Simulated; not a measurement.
Neutral promethium, 61 electrons, occupied as [Kr] 4d10 4f5 5s2 5p5 6s2 6p1 (not the ground configuration). Calculated with a radial shooting solver on a logarithmic mesh with Libxc functionals: Dirac Kohn-Sham, BLYP, spin-unpolarised, spherical densities, point nucleus; open shells fill j = l - 1/2 first.

Unscreened Slater integrals over Kohn-Sham orbitals (cm^-1). Large and small components are both included. Empty in this configuration: 4f7/2.

F0(6p1/2,6p1/2): 38844
F0(6p1/2,6s1/2): 43332
G1(6p1/2,6s1/2): 26936
F0(6p1/2,4f5/2): 51353
G2(6p1/2,4f5/2): 1674.3
F0(6p1/2,5p3/2): 49745
G2(6p1/2,5p3/2): 2511.2
F0(6p1/2,4f7/2): 51317
G4(6p1/2,4f7/2): 1524.8
F0(6s1/2,6s1/2): 50380
F0(6s1/2,4f5/2): 65467
G3(6s1/2,4f5/2): 2841.4
F0(6s1/2,5p3/2): 62625
G1(6s1/2,5p3/2): 5095.1
F0(6s1/2,4f7/2): 65403
G3(6s1/2,4f7/2): 2916.8
F0(4f5/2,4f5/2): 204970
F2(4f5/2,4f5/2): 94146
F4(4f5/2,4f5/2): 58440
F0(4f5/2,5p3/2): 137800
F2(4f5/2,5p3/2): 49941
G2(4f5/2,5p3/2): 28796
G4(4f5/2,5p3/2): 21676
F0(4f5/2,4f7/2): 203600
F2(4f5/2,4f7/2): 93428
F4(4f5/2,4f7/2): 57978
G2(4f5/2,4f7/2): 93270
G4(4f5/2,4f7/2): 57884
G6(4f5/2,4f7/2): 41467
F0(5p3/2,5p3/2): 117030
F2(5p3/2,5p3/2): 63005
F0(5p3/2,4f7/2): 137370
F2(5p3/2,4f7/2): 50181
G2(5p3/2,4f7/2): 29290
G4(5p3/2,4f7/2): 21986
F0(4f7/2,4f7/2): 202240
F2(4f7/2,4f7/2): 92729
F4(4f7/2,4f7/2): 57530
F6(4f7/2,4f7/2): 41207

The calculation behind this needed 0.17 s of wall time on one thread (processor not recorded).
